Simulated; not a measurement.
Values are calculated unless marked as measured or tabulated.
Exchange energies: the exact (Fock) value of the Kohn-Sham orbitals and density-functional approximations, in hartree. Species: As [Ar] 3d10 4s2 4p3; Bi [Hg] 6p3; Rg [Rn] 5f14 6d10 7s1; K15+ [He] 2s2. Level of theory: non-relativistic Kohn-Sham, exchange-only B88, spin-polarised, spherical densities, point nucleus (a radial shooting solver on a logarithmic mesh with Libxc functionals). Every spin shell is full or empty, so the densities are truly spherical. Functionals are evaluated on that one density, not self-consistently.

exact: As -81.3525; Bi -366.084; Rg -586.847; K15+ -14.9622
LDA: As -76.792; Bi -352.34; Rg -567.52; K15+ -13.097
B88: As -81.514; Bi -366.25; Rg -586.98; K15+ -14.948
PBE: As -81.123; Bi -364.78; Rg -584.79; K15+ -14.828
PBEsol: As -79.342; Bi -359.54; Rg -577.49; K15+ -14.195
RPBE: As -81.347; Bi -365.19; Rg -585.31; K15+ -15.048
PW91: As -81.477; Bi -366.18; Rg -586.90; K15+ -14.876
PW86: As -81.537; Bi -364.55; Rg -583.81; K15+ -15.076
OPTX: As -82.102; Bi -373.11; Rg -600.01; K15+ -14.961
AM05: As -77.183; Bi -353.03; Rg -568.36; K15+ -13.486
G96: As -81.712; Bi -367.72; Rg -589.51; K15+ -14.955
TPSS: As -81.401; Bi -364.43; Rg -583.79; K15+ -15.046
r2SCAN: As -81.415; Bi -365.37; Rg -585.26; K15+ -14.882
MVS: As -81.447; Bi -366.31; Rg -586.89; K15+ -14.848

Cost: 4 timed runs behind this took 0.12 to 0.53 s of wall time each, on one thread of Arm Neoverse N1. The hosts were shared with other jobs, which can slow a run.
